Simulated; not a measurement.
# Nudged elastic band run: BBrClH₃O₂

Input file:

```yaml
crystal:
  periodic: [false, false, false]
  atoms:
    - { symbol: B, position_ang: [-0.330425, -0.476396, -0.083171] }
    - { symbol: O, position_ang: [-0.630997, 0.092529, 1.124187] }
    - { symbol: H, position_ang: [-1.405768, -0.288762, 1.553644] }
    - { symbol: O, position_ang: [0.712089, -0.064476, -0.809705] }
    - { symbol: H, position_ang: [1.218546, 0.659377, -0.408925] }
    - { symbol: Cl, position_ang: [-1.348988, -1.790354, -0.696655] }
    - { symbol: Br, position_ang: [1.644623, 2.419857, 1.466263] }
    - { symbol: H, position_ang: [0.52042, 1.552024, 1.689262] }
basis:
  gaussian: { orbitals: def2-SVP }
hamiltonian:
  xc: cam_b3lyp
  dispersion: d4
neb:
  order_check: false
  images: 7
  f_tol: 0.05
  max_iterations: 60
  final_atoms:
    - { symbol: B, position_ang: [0.10131738, 0.45756897, -0.00900523] }
    - { symbol: O, position_ang: [-0.12151512, -0.11029299, 1.61692935] }
    - { symbol: H, position_ang: [-1.08014968, -0.17947065, 1.7635851] }
    - { symbol: O, position_ang: [1.32928997, 0.02675609, -0.40675587] }
    - { symbol: H, position_ang: [1.30719127, -0.84262657, -0.8219318] }
    - { symbol: Cl, position_ang: [-1.37916454, -0.2805308, -0.79377395] }
    - { symbol: Br, position_ang: [0.01552243, 2.43473374, 0.28678048] }
    - { symbol: H, position_ang: [0.2070083, 0.59766119, 2.19907193] }
  initial_path:
    images:
      - { positions_ang: [[-0.330425, -0.476396, -0.083171], [-0.630997, 0.092529, 1.124187], [-1.405768, -0.288762, 1.553644], [0.712089, -0.064476, -0.809705], [1.218546, 0.659377, -0.408925], [-1.348988, -1.790354, -0.696655], [1.644623, 2.419857, 1.466263], [0.52042, 1.552024, 1.689262]] }
      - { positions_ang: [[-0.24013845, -0.36048338, -0.06109494], [-0.47640643, 0.07545602, 1.28419285], [-1.28126302, -0.29524751, 1.68687082], [0.85049174, -0.03329004, -0.77511204], [1.32301634, 0.27687078, -0.50609517], [-1.39988291, -1.37980149, -0.76287408], [1.22315882, 2.370435, 1.27336234], [0.3805239, 1.44985963, 1.69565023]] }
      - { positions_ang: [[-0.14985189, -0.24457076, -0.03901889], [-0.32181585, 0.05838303, 1.44419871], [-1.15675803, -0.30173302, 1.82009764], [0.98889448, -0.00210408, -0.74051908], [1.42748667, -0.10563545, -0.60326534], [-1.45077781, -0.96924898, -0.82909316], [0.80169464, 2.321013, 1.08046167], [0.2406278, 1.34769525, 1.70203845]] }
      - { positions_ang: [[-0.05956534, -0.12865814, -0.01694283], [-0.16722528, 0.04131005, 1.60420456], [-1.03225305, -0.30821853, 1.95332446], [1.12729721, 0.02908188, -0.70592612], [1.53195701, -0.48814167, -0.70043551], [-1.50167272, -0.55869646, -0.89531224], [0.38023047, 2.271591, 0.88756101], [0.1007317, 1.24553088, 1.70842668]] }
      - { positions_ang: [[0.03072121, -0.01274552, 0.00513323], [-0.0126347, 0.02423706, 1.76421041], [-0.90774806, -0.31470403, 2.08655128], [1.26569995, 0.06026784, -0.67133316], [1.63642734, -0.8706479, -0.79760568], [-1.55256763, -0.14814395, -0.96153132], [-0.04123371, 2.22216899, 0.69466034], [-0.0391644, 1.14336651, 1.7148149]] }
      - { positions_ang: [[0.04837025, 0.10483311, 0.00159861], [-0.03985481, -0.00939545, 1.72739015], [-0.95084847, -0.28089569, 2.00580973], [1.28159746, 0.0518899, -0.60518884], [1.55411833, -0.86364257, -0.80368721], [-1.50921686, -0.18124066, -0.91959198], [-0.02704468, 2.27531018, 0.59269038], [0.02237878, 1.00694018, 1.83587916]] }
      - { positions_ang: [[0.06601929, 0.22241173, -0.001936], [-0.06707491, -0.04302796, 1.69056988], [-0.99394887, -0.24708734, 1.92506819], [1.29749496, 0.04351197, -0.53904452], [1.47180931, -0.85663723, -0.80976874], [-1.46586609, -0.21433737, -0.87765264], [-0.01285564, 2.32845137, 0.49072041], [0.08392195, 0.87051385, 1.95694342]] }
      - { positions_ang: [[0.08366834, 0.33999035, -0.00547062], [-0.09429502, -0.07666047, 1.65374962], [-1.03704927, -0.213279, 1.84432664], [1.31339246, 0.03513403, -0.47290019], [1.38950029, -0.8496319, -0.81585027], [-1.42251531, -0.24743409, -0.83571329], [0.00133339, 2.38159256, 0.38875044], [0.14546512, 0.73408752, 2.07800767]] }
      - { positions_ang: [[0.10131738, 0.45756897, -0.00900523], [-0.12151512, -0.11029299, 1.61692935], [-1.08014968, -0.17947065, 1.7635851], [1.32928997, 0.02675609, -0.40675587], [1.30719127, -0.84262657, -0.8219318], [-1.37916454, -0.2805308, -0.79377395], [0.01552243, 2.43473374, 0.28678048], [0.2070083, 0.59766119, 2.19907193]] }
```

Run as:

```bash
$ dft run input.yaml --threads 4 --pin off --max-ram 5120MiB --backend cpu --events-out ev --progress --plain --runs-dir out
```

Output, in part (warnings, iteration lines, the closing report on the highest movable image, with atoms numbered from 0):

```
NEB end point (image 0): max|allowed force component| = 1.043e-2 eV/Å (the criterion of neb.relax_end_points is 1.000e-2)
NEB end point (image 8): max|allowed force component| = 7.791e-3 eV/Å (the criterion of neb.relax_end_points is 1.000e-2)
NEB iter   1: max|band force component| = 2.012e2 eV/Å  barrier→ = 29.4839 eV  barrier← = 28.7367 eV  Δτ_max = 0.2000 Å  (246 SCF iters)
NEB iter   2: max|band force component| = 5.521e1 eV/Å  barrier→ = 7.2778 eV  barrier← = 6.5306 eV  Δτ_max = 0.2000 Å  (240 SCF iters)
NEB iter   3: max|band force component| = 3.317e1 eV/Å  barrier→ = 3.7290 eV  barrier← = 2.9817 eV  Δτ_max = 0.1958 Å  (234 SCF iters)
NEB iter   4: max|band force component| = 1.414e1 eV/Å  barrier→ = 1.4729 eV  barrier← = 0.7257 eV  Δτ_max = 0.1932 Å  (234 SCF iters)
NEB iter   5: max|band force component| = 5.686e0 eV/Å  barrier→ = 1.2718 eV  barrier← = 0.5246 eV  Δτ_max = 0.1891 Å  (228 SCF iters)
NEB iter   6: max|band force component| = 2.067e0 eV/Å  barrier→ = 1.1644 eV  barrier← = 0.4172 eV  Δτ_max = 0.1994 Å  (225 SCF iters)
NEB iter   7: max|band force component| = 4.200e0 eV/Å  barrier→ = 1.0891 eV  barrier← = 0.3419 eV  Δτ_max = 0.1000 Å  (218 SCF iters)
NEB iter   8: max|band force component| = 1.462e0 eV/Å  barrier→ = 1.1276 eV  barrier← = 0.3804 eV  Δτ_max = 0.1997 Å  (215 SCF iters)
NEB iter   9: max|band force component| = 1.240e0 eV/Å  barrier→ = 1.3583 eV  barrier← = 0.6110 eV  Δτ_max = 0.2000 Å  (231 SCF iters)
NEB iter  10: max|band force component| = 1.361e0 eV/Å  barrier→ = 1.1828 eV  barrier← = 0.4356 eV  Δτ_max = 0.0991 Å  (221 SCF iters)
NEB iter  11: max|band force component| = 3.588e0 eV/Å  barrier→ = 1.1908 eV  barrier← = 0.4436 eV  Δτ_max = 0.0500 Å  (215 SCF iters)
NEB iter  12: max|band force component| = 6.409e-1 eV/Å  barrier→ = 1.0086 eV  barrier← = 0.2614 eV  CI = image 5  Δτ_max = 0.1002 Å  (218 SCF iters)
NEB iter  13: max|band force component| = 4.399e-1 eV/Å  barrier→ = 1.1051 eV  barrier← = 0.3579 eV  CI = image 5  Δτ_max = 0.0999 Å  (219 SCF iters)
NEB iter  14: max|band force component| = 5.038e-1 eV/Å  barrier→ = 1.1717 eV  barrier← = 0.4245 eV  CI = image 5  Δτ_max = 0.0501 Å  (209 SCF iters)
NEB iter  15: max|band force component| = 3.144e-1 eV/Å  barrier→ = 1.1919 eV  barrier← = 0.4447 eV  CI = image 5  Δτ_max = 0.0993 Å  (218 SCF iters)
NEB iter  16: max|band force component| = 1.844e-1 eV/Å  barrier→ = 1.2130 eV  barrier← = 0.4657 eV  CI = image 5  Δτ_max = 0.0988 Å  (219 SCF iters)
NEB iter  17: max|band force component| = 2.844e-1 eV/Å  barrier→ = 1.2103 eV  barrier← = 0.4631 eV  CI = image 5  Δτ_max = 0.0497 Å  (204 SCF iters)
NEB iter  18: max|band force component| = 1.198e-1 eV/Å  barrier→ = 1.2063 eV  barrier← = 0.4591 eV  CI = image 5  Δτ_max = 0.0987 Å  (194 SCF iters)
NEB iter  19: max|band force component| = 1.202e-1 eV/Å  barrier→ = 1.2057 eV  barrier← = 0.4585 eV  CI = image 5  Δτ_max = 0.1937 Å  (186 SCF iters)
NEB iter  20: max|band force component| = 1.270e-1 eV/Å  barrier→ = 1.2050 eV  barrier← = 0.4578 eV  CI = image 5  Δτ_max = 0.0262 Å  (197 SCF iters)
NEB iter  21: max|band force component| = 1.126e-1 eV/Å  barrier→ = 1.2048 eV  barrier← = 0.4576 eV  CI = image 5  Δτ_max = 0.0989 Å  (199 SCF iters)
NEB iter  22: max|band force component| = 1.327e-1 eV/Å  barrier→ = 1.2048 eV  barrier← = 0.4576 eV  CI = image 5  Δτ_max = 0.0498 Å  (186 SCF iters)
NEB iter  23: max|band force component| = 6.676e-2 eV/Å  barrier→ = 1.2047 eV  barrier← = 0.4575 eV  CI = image 5  Δτ_max = 0.0497 Å  (174 SCF iters)
NEB iter  24: max|band force component| = 1.033e-1 eV/Å  barrier→ = 1.2047 eV  barrier← = 0.4575 eV  CI = image 5  Δτ_max = 0.0250 Å  (171 SCF iters)
NEB iter  25: max|band force component| = 7.512e-2 eV/Å  barrier→ = 1.2047 eV  barrier← = 0.4575 eV  CI = image 5  Δτ_max = 0.0250 Å  (170 SCF iters)
NEB iter  26: max|band force component| = 3.237e-2 eV/Å  barrier→ = 1.2047 eV  barrier← = 0.4575 eV  CI = image 5  Δτ_max = 0.0000 Å  (365 SCF iters)
Total energy: -87377.58929513 eV, -3211.0671799388 hartree
Atom 0 at    -0.108431     0.002023    -0.022476 Å, force    -0.004308     0.002576     0.003344 eV/Å
Atom 1 at    -0.074010    -0.150127     1.483239 Å, force     0.004528     0.000662     0.003238 eV/Å
Atom 2 at    -0.958483    -0.365902     1.826709 Å, force    -0.000516     0.000418    -0.002071 eV/Å
Atom 3 at     0.966553    -0.373393    -0.715803 Å, force     0.004073     0.001542    -0.001025 eV/Å
Atom 4 at     1.816026    -0.185687    -0.298754 Å, force     0.000330    -0.001344    -0.000432 eV/Å
Atom 5 at    -1.725610    -0.176347    -0.699188 Å, force    -0.003031    -0.001493    -0.001068 eV/Å
Atom 6 at     0.338099     2.427599     0.618530 Å, force     0.002366     0.001944    -0.001953 eV/Å
Atom 7 at     0.125356     0.925633     1.642642 Å, force    -0.003442    -0.004304    -0.000031 eV/Å
Dipole moment:    -0.012020    -0.680764     0.579368 e Å
```

The run converged. The profile has 2 maxima (images 5, 7) with wells between them (image 6): this band takes more than one step, which may be the mechanism or a detour left from its start path. A vibrational analysis at the climbing image gives one clearly imaginary mode, 535i cm⁻¹: a first-order saddle point. The orbitals stay closed-shell, which can raise the energy where a bond breaks towards radicals; this wasn't checked here.

Final band (atoms are numbered from 1 in the order of the input):

```csv
image,path coordinate (Å),energy (eV),Br7–H8 (Å),B1–Br7 (Å),O2–H8 (Å)
0,0.00,0.00,1.44,3.83,1.94
1,0.72,0.02,1.44,3.80,1.94
2,1.44,0.06,1.43,3.76,1.96
3,2.15,0.11,1.43,3.64,1.99
4,2.87,0.28,1.45,3.12,1.77
5,3.59,1.20,1.83,2.55,1.11
6,4.86,0.75,2.77,2.00,0.97
7,6.14,0.80,2.65,2.01,0.97
8,7.41,0.75,2.66,2.00,0.97
```

The run took 5.7 min on 4 threads of Arm Neoverse V1 (shared host), peak memory 0.31 GiB.
